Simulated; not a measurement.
Excited configurations of Ac II: one electron is placed in a higher orbital outside [Rn] 7s1. The ground configuration is [Rn] 7s2. Method: Dirac Kohn-Sham, PBE, spin-unpolarised, spherical densities, point nucleus; open shells fill j = l - 1/2 first; computed with a radial shooting solver on a logarithmic mesh with Libxc functionals. Excitation = E - E(ground); binding = E(ion) - E, where the ion is the core of charge +2; n* = 2/sqrt(2 binding) in atomic units, and the quantum defect is n - n*.

5f5/2: excitation (eV) 3.460; binding (eV) 8.458; n* 2.537; quantum defect 2.463; eigenvalue (eV) -3.839
6d3/2: excitation (eV) 0.877; binding (eV) 11.041; n* 2.220; quantum defect 3.780; eigenvalue (eV) -7.636
6f5/2: excitation (eV) 8.306; binding (eV) 3.612; n* 3.882; quantum defect 2.118; eigenvalue (eV) -2.508
7p1/2: excitation (eV) 3.085; binding (eV) 8.833; n* 2.482; quantum defect 4.518; eigenvalue (eV) -6.649
7d3/2: excitation (eV) 7.209; binding (eV) 4.708; n* 3.400; quantum defect 3.600; eigenvalue (eV) -3.514
7f5/2: excitation (eV) 9.473; binding (eV) 2.445; n* 4.718; quantum defect 2.282; eigenvalue (eV) -1.841

The Delta-SCF ionisation energy is 11.918 eV (NIST Atomic Spectra Database: 11.75 eV, semi-empirical). Self-interaction in the functional shifts the binding energies and quantum defects, so they are the method's values and not measured ones. Spin polarisation and multiplet splitting are left out, so open shells lie too high by an amount that depends on their filling.

Beside tabulated values, note that spin-unpolarised runs miss the spin-polarisation part of the exchange energy of open shells.

Cost: 8 timed runs behind this took 0.22 to 0.26 s of wall time each (median 0.23 s), on one thread (processor not recorded).
